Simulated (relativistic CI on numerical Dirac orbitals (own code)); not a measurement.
Radial Dirac CI calculation of Ag⁴⁺: levels, rates and radial parameters.

Command:

```sh
python run_levels.py task.json out
```

Input:

```
atom Ag  Z=47  charge=4  electrons=43
nucleus A=107  rms_radius_fm=4.5454
hamiltonian dirac-coulomb  breit=on  qed=on  c_scale=1
orbitals kli  potential=per-configuration
slater_scale 0.85
correlation p86
mixing on
configurations
  [Kr] 4d7
  [Kr] 4d6 5s
  [Kr] 4d6 4f
  [Kr] 4d6 5p
  [Ar] 3d10 4s2 4p5 4d8
  [Kr] 4d6 5d
  [Kr] 4d5 5s2
  [Kr] 4d5 4f2
  [Kr] 4d6 6s
  [Kr] 4d6 6p
  [Kr] 4d5 5s 5p
  [Kr] 4d6 6d
  [Kr] 4d6 5f
  [Kr] 4d6 7s
  [Kr] 4d6 7p
  [Kr] 4d6 5g
  [Ar] 3d10 4s2 4p4 4d9
  [Kr] 4d6 7d
  [Kr] 4d5 5p2
  [Ar] 3d10 4s 4p6 4d8
  [Ar] 3d10 4s2 4p5 4d7 4f
  [Kr] 4d5 5s 5d
  [Kr] 4d5 4f 5s
  [Kr] 4d5 5p 5d
end
```

Hardware: one thread of Neoverse-V1, on a shared host. Rates were computed among at most 60 levels.

(1) How large is the problem, and how long does it take?

## Answers

(1) 10568 determinants at the lowest M give 10568 levels; 235 SCF iterations in all; about 15 s of CPU and 0.51 GiB at the peak.
